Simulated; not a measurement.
fac-MnBr3(py)3 (C₁₅H₁₅Br₃MnN₃). The state is a quintet with charge 0. Geometry r2SCAN-D4/def2-SVP.

Cartesian coordinates in Å:
```
Br -3.4114 1.5831 -0.7432
Br -3.1879 -1.4762 1.0645
Br -2.2357 1.4002 2.9980
C 1.1881 -0.5987 0.9633
C 2.3118 -1.1883 1.5401
C 2.1687 -1.8327 2.7713
C 0.9093 -1.8607 3.3722
C -0.1621 -1.2376 2.7303
C -0.1594 2.3883 -0.9894
C 0.8105 3.3380 -1.3034
C 1.5774 3.8849 -0.2730
C 1.3438 3.4556 1.0340
C 0.3625 2.4933 1.2665
C -0.6434 -2.1490 -1.1642
C -0.5326 -3.0807 -2.1957
C -0.8987 -2.6980 -3.4882
C -1.3699 -1.3999 -3.6859
C -1.4442 -0.5377 -2.5898
Mn -1.8075 0.4367 0.6935
N -0.0204 -0.6185 1.5467
N -0.3731 1.9698 0.2694
N -1.0740 -0.8914 -1.3501
H 1.2492 -0.0989 -0.0088
H 3.2756 -1.1409 1.0276
H 3.0279 -2.3074 3.2543
H 0.7468 -2.3546 4.3329
H -1.1665 -1.2131 3.1631
H -0.8114 1.9645 -1.7547
H 0.9442 3.6467 -2.3427
H 2.3390 4.6407 -0.4854
H 1.9073 3.8600 1.8781
H 0.1138 2.1401 2.2734
H -0.4035 -2.4350 -0.1361
H -0.1792 -4.0920 -1.9782
H -0.8330 -3.4038 -4.3214
H -1.6934 -1.0531 -4.6710
H -1.8684 0.4664 -2.6981
```

Single mean-field runs in def2-SVP, def2-TZVP are fitted with def2-universal-jkfit. At r2SCAN-D4/def2-TZVP, r2SCANh-D4/def2-TZVP, PBE0-D4/def2-SVP the charge 0 quintet is spin-contaminated (final ⟨S²⟩ up to 6.21, 6.00 for a pure state). Another isomer (quintet) lies 0.56 eV lower at PBE0-D4/def2-TZVP; other spin states weren't run for this one.

Question: Estimate the α-spin orbital energies around the gap (eV) with PBE-D4/def2-SVP, PBE-D4/def2-TZVP, r2SCAN-D4/def2-TZVP, r2SCANh-D4/def2-TZVP, PBE0-D4/def2-SVP.

Answer: 
```json
{"orbital": "HOMO−13", "PBE-D4/def2-SVP": "-7.27", "PBE-D4/def2-TZVP": "-7.38", "r2SCAN-D4/def2-TZVP": "-7.83", "r2SCANh-D4/def2-TZVP": "-8.41", "PBE0-D4/def2-SVP": "-8.91"}
{"orbital": "HOMO−12", "PBE-D4/def2-SVP": "-7.18", "PBE-D4/def2-TZVP": "-7.31", "r2SCAN-D4/def2-TZVP": "-7.66", "r2SCANh-D4/def2-TZVP": "-8.11", "PBE0-D4/def2-SVP": "-8.58"}
{"orbital": "HOMO−11", "PBE-D4/def2-SVP": "-7.14", "PBE-D4/def2-TZVP": "-7.27", "r2SCAN-D4/def2-TZVP": "-7.63", "r2SCANh-D4/def2-TZVP": "-8.08", "PBE0-D4/def2-SVP": "-8.50"}
{"orbital": "HOMO−10", "PBE-D4/def2-SVP": "-7.01", "PBE-D4/def2-TZVP": "-7.16", "r2SCAN-D4/def2-TZVP": "-7.53", "r2SCANh-D4/def2-TZVP": "-8.02", "PBE0-D4/def2-SVP": "-8.49"}
{"orbital": "HOMO−9", "PBE-D4/def2-SVP": "-6.94", "PBE-D4/def2-TZVP": "-6.99", "r2SCAN-D4/def2-TZVP": "-7.46", "r2SCANh-D4/def2-TZVP": "-7.90", "PBE0-D4/def2-SVP": "-8.35"}
{"orbital": "HOMO−8", "PBE-D4/def2-SVP": "-6.77", "PBE-D4/def2-TZVP": "-6.93", "r2SCAN-D4/def2-TZVP": "-7.20", "r2SCANh-D4/def2-TZVP": "-7.68", "PBE0-D4/def2-SVP": "-8.11"}
{"orbital": "HOMO−7", "PBE-D4/def2-SVP": "-6.56", "PBE-D4/def2-TZVP": "-6.73", "r2SCAN-D4/def2-TZVP": "-7.13", "r2SCANh-D4/def2-TZVP": "-7.57", "PBE0-D4/def2-SVP": "-8.02"}
{"orbital": "HOMO−6", "PBE-D4/def2-SVP": "-5.44", "PBE-D4/def2-TZVP": "-5.66", "r2SCAN-D4/def2-TZVP": "-6.09", "r2SCANh-D4/def2-TZVP": "-6.65", "PBE0-D4/def2-SVP": "-7.03"}
{"orbital": "HOMO−5", "PBE-D4/def2-SVP": "-5.36", "PBE-D4/def2-TZVP": "-5.58", "r2SCAN-D4/def2-TZVP": "-5.98", "r2SCANh-D4/def2-TZVP": "-6.51", "PBE0-D4/def2-SVP": "-6.87"}
{"orbital": "HOMO−4", "PBE-D4/def2-SVP": "-5.25", "PBE-D4/def2-TZVP": "-5.50", "r2SCAN-D4/def2-TZVP": "-5.84", "r2SCANh-D4/def2-TZVP": "-6.34", "PBE0-D4/def2-SVP": "-6.67"}
{"orbital": "HOMO−3", "PBE-D4/def2-SVP": "-5.19", "PBE-D4/def2-TZVP": "-5.44", "r2SCAN-D4/def2-TZVP": "-5.75", "r2SCANh-D4/def2-TZVP": "-6.20", "PBE0-D4/def2-SVP": "-6.48"}
{"orbital": "HOMO−2", "PBE-D4/def2-SVP": "-4.96", "PBE-D4/def2-TZVP": "-5.20", "r2SCAN-D4/def2-TZVP": "-5.52", "r2SCANh-D4/def2-TZVP": "-5.96", "PBE0-D4/def2-SVP": "-6.23"}
{"orbital": "HOMO−1", "PBE-D4/def2-SVP": "-4.93", "PBE-D4/def2-TZVP": "-5.19", "r2SCAN-D4/def2-TZVP": "-5.45", "r2SCANh-D4/def2-TZVP": "-5.87", "PBE0-D4/def2-SVP": "-6.10"}
{"orbital": "HOMO", "PBE-D4/def2-SVP": "-4.14", "PBE-D4/def2-TZVP": "-4.33", "r2SCAN-D4/def2-TZVP": "-4.83", "r2SCANh-D4/def2-TZVP": "-5.43", "PBE0-D4/def2-SVP": "-5.80"}
{"orbital": "LUMO", "PBE-D4/def2-SVP": "-3.70", "PBE-D4/def2-TZVP": "-3.86", "r2SCAN-D4/def2-TZVP": "-4.19", "r2SCANh-D4/def2-TZVP": "-4.06", "PBE0-D4/def2-SVP": "-3.58"}
{"orbital": "LUMO+1", "PBE-D4/def2-SVP": "-2.69", "PBE-D4/def2-TZVP": "-2.79", "r2SCAN-D4/def2-TZVP": "-2.72", "r2SCANh-D4/def2-TZVP": "-2.39", "PBE0-D4/def2-SVP": "-1.87"}
{"orbital": "LUMO+2", "PBE-D4/def2-SVP": "-2.58", "PBE-D4/def2-TZVP": "-2.68", "r2SCAN-D4/def2-TZVP": "-2.59", "r2SCANh-D4/def2-TZVP": "-2.25", "PBE0-D4/def2-SVP": "-1.73"}
{"orbital": "LUMO+3", "PBE-D4/def2-SVP": "-2.21", "PBE-D4/def2-TZVP": "-2.32", "r2SCAN-D4/def2-TZVP": "-2.21", "r2SCANh-D4/def2-TZVP": "-1.88", "PBE0-D4/def2-SVP": "-1.36"}
{"orbital": "LUMO+4", "PBE-D4/def2-SVP": "-2.17", "PBE-D4/def2-TZVP": "-2.26", "r2SCAN-D4/def2-TZVP": "-2.12", "r2SCANh-D4/def2-TZVP": "-1.78", "PBE0-D4/def2-SVP": "-1.29"}
{"orbital": "LUMO+5", "PBE-D4/def2-SVP": "-1.98", "PBE-D4/def2-TZVP": "-2.06", "r2SCAN-D4/def2-TZVP": "-1.91", "r2SCANh-D4/def2-TZVP": "-1.56", "PBE0-D4/def2-SVP": "-1.08"}
{"orbital": "β HOMO", "PBE-D4/def2-SVP": "-4.87", "PBE-D4/def2-TZVP": "-5.13", "r2SCAN-D4/def2-TZVP": "-5.39", "r2SCANh-D4/def2-TZVP": "-5.81", "PBE0-D4/def2-SVP": "-6.06"}
{"orbital": "β LUMO", "PBE-D4/def2-SVP": "-3.13", "PBE-D4/def2-TZVP": "-3.33", "r2SCAN-D4/def2-TZVP": "-3.07", "r2SCANh-D4/def2-TZVP": "-2.67", "PBE0-D4/def2-SVP": "-2.10"}
```

Wall-clock times with 37 atoms in the input: PBE0-D4/def2-SVP single point, 7 s; PBE-D4/def2-SVP single point, 8 s; r2SCAN-D4/def2-TZVP single point, 11 s; PBE-D4/def2-TZVP single point, 11 s; r2SCANh-D4/def2-TZVP single point, 14 s. They ran on one NVIDIA H100 GPU, with 2 threads of AMD EPYC 7R13. Launch command: `dft run in.yaml --threads 2 --pin off --events-out ev --progress --plain --max-ram 22528MiB --backend cuda --devices 0, --max-vram 18GiB`. The times give a sense of scale, and aren't a controlled comparison. The hosts and some GPUs were shared with other jobs. The program was a development build.
